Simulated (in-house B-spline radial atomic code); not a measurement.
# Removing one electron from the flerovium ion Fl⁵²⁺

Closed shell [Kr] 4d10 4f14 5s2. Computed with a B-spline radial code for spherical atoms: Koopmans values of Dirac-Hartree-Fock plus a diagonal self-energy, in second order or with its direct term screened (direct RPA, with the hole-particle interaction, or full time-dependent Hartree-Fock), linearised in energy; no-pair Dirac-Coulomb Hamiltonian, finite nucleus. Shifts add to the Koopmans value (the ΔSCF shift is orbital relaxation alone); the final value takes TDHF screening with Breit and QED.

The configuration is carried over from the isoelectronic series.

Command:
```bash
python run_mb.py task.json out
```
Settings (nuclear radius in fm, box in bohr, cutoff in hartree):
```
basis_form          2
Z                   114
core_configuration  [Kr] 4d10 4f14 5s2
rms_radius          6.10357
mass_number         290
speed_of_light      137.036
box_radius          2.467
lmax                7
intervals           56
virtual_cutoff      51984.0
```

Cost of the run: 84 s on 1 thread of Arm Neoverse V2, with other jobs on the host.

Energies in eV:

| subshell | Koopmans | ΔSCF shift | second order | direct RPA | hole-particle | TDHF | Breit + QED | final |
| --- | --- | --- | --- | --- | --- | --- | --- | --- |
| 5s1/2 | 2707.18 | -0.662 | ? | ? | ? | ? | ? | ? |

(1) What does the self-energy do to 5s1/2?

## Answers

(1) It shifts the removal energy by 3.405 eV in second order, 2.842 with direct RPA, 3.005 with the hole-particle term and 3.048 with TDHF screening (quasi-particle weight 0.997); Breit and QED add -6.402 eV. The final value is 2703.82 eV.
